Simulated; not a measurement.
Question: Neutral roentgenium, [Rn] 5f14 6d10 7s1. Calculated with a radial shooting solver on a logarithmic mesh with Libxc functionals: non-relativistic Kohn-Sham, PBE, spin-polarised, spherical densities, point nucleus. Every spin shell is full or empty, so the densities are truly spherical. Functionals are evaluated on that one density, not self-consistently. Rank these exchange functionals by their error against the exact value of the orbitals, and give that value: LDA, B88, PBE, PBEsol, revPBE, PW91, PW86, OPTX, WC, B86b, G96, APBE, TPSS, SCAN, r2SCAN.

Answer: Exact: -586.915 hartree. From best to worst, with 100 (|E| - |E exact|)/|E exact| (equal figures are ties): PW91 +0.01, B88 +0.02, B86b -0.05, SCAN -0.06, APBE +0.15, r2SCAN -0.27, revPBE -0.29, PBE -0.35, G96 +0.45, PW86 -0.52, TPSS -0.52, WC -0.56, PBEsol -1.60, OPTX +2.24, LDA -3.29.

Time and hardware: the calculation behind this needed 0.44 s of wall time on one thread (processor not recorded).
